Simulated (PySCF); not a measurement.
Caution: the restricted solution is unstable towards spin-unrestricted or complex orbitals, so a lower solution exists and this singlet may not be the ground state.

Delta-SCF ions had no search for a lower state. 

## C6H8BeN4 with the pieces (SMILES) [c-]1[nH]cc[nH+]1 (charge 0, multiplicity 1)

Method: PBE0-D3(BJ)/def2-TZVP // B3LYP-D3(BJ)/def2-SVP in PySCF.

The HOMO is -2.03 eV and the dipole moment comes out as 0.02 D. The LUMO is -0.02 eV and the HOMO–LUMO gap is 2.01 eV. The vertical ionisation energy (Delta-SCF) comes out as 3.55 eV and the charge on the central atom (Mulliken) is -0.26 e. The charge on the central atom (meta-Löwdin) is 0.94 e and the total energy comes out as -466.7374 Ha. The cost is roughly 50 core-minutes.

Bond lengths (Å): Be1–C2 1.638, Be1–C11 1.638, C2–N3 1.401, C2–N4 1.401, N3–C5 1.389, N3–H7 1.008, N4–C6 1.389, N4–H8 1.008, C5–C6 1.356, C5–H9 1.086, C6–H10 1.086, C11–N12 1.401, C11–N13 1.401, N12–C14 1.389, N12–H16 1.008, N13–C15 1.389, N13–H17 1.008, C14–C15 1.356, C14–H18 1.086, C15–H19 1.086. Angles (°): C2–Be1–C11 179.7, Be1–C2–N3 129.4, Be1–C2–N4 129.4, N3–C2–N4 101.3, C2–N3–C5 112.4, C2–N3–H7 123.2, C5–N3–H7 124.4, C2–N4–C6 112.4, C2–N4–H8 123.2, C6–N4–H8 124.4, N3–C5–C6 107.0, N3–C5–H9 122.6, C6–C5–H9 130.4, N4–C6–C5 107.0, N4–C6–H10 122.6, C5–C6–H10 130.4, Be1–C11–N12 129.4, Be1–C11–N13 129.4, N12–C11–N13 101.3, C11–N12–C14 112.4, C11–N12–H16 123.2, C14–N12–H16 124.4, C11–N13–C15 112.4, C11–N13–H17 123.2, C15–N13–H17 124.4, N12–C14–C15 107.0, N12–C14–H18 122.6, C15–C14–H18 130.4, N13–C15–C14 107.0, N13–C15–H19 122.6, C14–C15–H19 130.4.
